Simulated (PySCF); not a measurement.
Core binding energy against partial charge

C4H5F3.
Structure used (GFN2-xTB), in Å, numbered top down from 1:
```
atom  x, y, z in Å
C1    -1.9849    0.2182    0.2367
C2    -0.7774   -0.1854    0.5783
C3     0.2928   -0.5468   -0.4098
C4     1.5403    0.2855   -0.1784
F5     2.5245   -0.0423   -1.0329
F6     2.0439    0.1306    1.0550
F7     1.3204    1.5978   -0.3394
H8    -2.7260    0.4686    0.9750
H9    -2.2850    0.3103   -0.7940
H10   -0.4902   -0.2709    1.6173
H11    0.5829   -1.5952   -0.2999
H12   -0.0401   -0.3711   -1.4339
```

Binding energies: delta-SCF UKS SCAN, pcX-2 on the ionised atom, pcseg-1 elsewhere, spin-free X2C in PySCF. Charges: PBE0/pcSseg-1 ground-state density, for the ionised atom.

```json
{"atom": "C1", "environment": "terminal =CH2 carbon", "C 1s (eV)": "290.69", "Mulliken (e)": "-0.132", "IAO (e)": "-0.303", "Hirshfeld (e)": "-0.092", "ESP (e)": "-0.500"}
{"atom": "C2", "environment": "alkene CH carbon", "C 1s (eV)": "291.14", "Mulliken (e)": "-0.253", "IAO (e)": "-0.139", "Hirshfeld (e)": "-0.045", "ESP (e)": "+0.013"}
{"atom": "C3", "environment": "allylic carbon", "C 1s (eV)": "291.92", "Mulliken (e)": "-0.244", "IAO (e)": "-0.312", "Hirshfeld (e)": "-0.090", "ESP (e)": "-0.390"}
{"atom": "C4", "environment": "CF3 carbon", "C 1s (eV)": "298.17", "Mulliken (e)": "+0.761", "IAO (e)": "+0.812", "Hirshfeld (e)": "+0.261", "ESP (e)": "+0.608"}
```

Task: Give the correlation coefficient and slope of binding energy on charge for each scheme.

Result: Hirshfeld: r = 0.98, slope 20.1 eV per e; IAO: r = 0.97, slope 6.3 eV per e; Mulliken: r = 0.97, slope 6.9 eV per e; ESP: r = 0.89, slope 6.2 eV per e. On 4 points no scheme stands out.

Task: The point-charge model writes a binding energy as kq + V + constant, with V the potential of the other atoms' charges at the site. What does it give with the Mulliken charges?

Result: V = Σ 14.40 eV Å × q/r over all other atoms: +1.70 eV at C1, +2.30 eV at C2, +5.19 eV at C3, -9.40 eV at C4. Fitting binding energy − V to q gives k = 19.8 eV per e and leaves an rms residual of 0.93 eV, against 0.72 eV for the fit on q alone. The model has no term for differences in relaxation between sites.

Geometry: GFN2-xTB, one conformer, isolated molecule.

Time and hardware: of two timed runs behind this (inputs of 12 atoms), the shorter needed 13 s of wall time and the longer 41 s, on one thread (processor not recorded). For example: PBE0/pcSseg-1 NMR shielding, 13 s.
